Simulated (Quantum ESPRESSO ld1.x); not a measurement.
All-electron atom: Pu LX in [Ar] 3d10 4s2 4p5 (the NIST ground configuration). All-electron calculation, scalar-relativistic Kohn-Sham, LDA (Slater exchange, Perdew-Wang correlation), spin-polarised, spherical densities, point nucleus; open shells are filled with parallel spins first. Program: ld1.x of Quantum ESPRESSO 7.5.

Unscreened Slater integrals over Kohn-Sham orbitals (hartree). They are taken over the spin-up orbitals. Empty in this configuration: 4d.

| integral | value |
|---|---|
| F0(4p,4p) | 3.0457 |
| F2(4p,4p) | 1.5737 |
| F0(4p,4s) | 3.1127 |
| G1(4p,4s) | 2.0755 |
| F0(4p,3d) | 3.8466 |
| F2(4p,3d) | 1.1377 |
| G1(4p,3d) | 0.36727 |
| G3(4p,3d) | 0.37492 |
| F0(4p,4d) | 3.0607 |
| F2(4p,4d) | 1.5547 |
| G1(4p,4d) | 1.9152 |
| G3(4p,4d) | 1.2336 |
| F0(4s,4s) | 3.1883 |
| F0(4s,3d) | 3.9739 |
| G2(4s,3d) | 0.39703 |
| F0(4s,4d) | 3.1316 |
| G2(4s,4d) | 1.5512 |
| F0(3d,3d) | 6.8864 |
| F2(3d,3d) | 3.5337 |
| F4(3d,3d) | 2.2796 |
| F0(3d,4d) | 3.9300 |
| F2(3d,4d) | 1.2139 |
| F4(3d,4d) | 0.62020 |
| G0(3d,4d) | 0.38132 |
| G2(3d,4d) | 0.49675 |
| G4(3d,4d) | 0.39479 |
| F0(4d,4d) | 3.0874 |
| F2(4d,4d) | 1.5642 |
| F4(4d,4d) | 1.0683 |

Derived for the open shells (J is the average intra-shell exchange parameter used in DFT+U). 4p: J = F2/5 = 0.3147 hartree.

Cost: the run behind this took 0.91 s (wall time) on one thread of Intel Xeon at 2.6 GHz. The host was shared with other jobs.
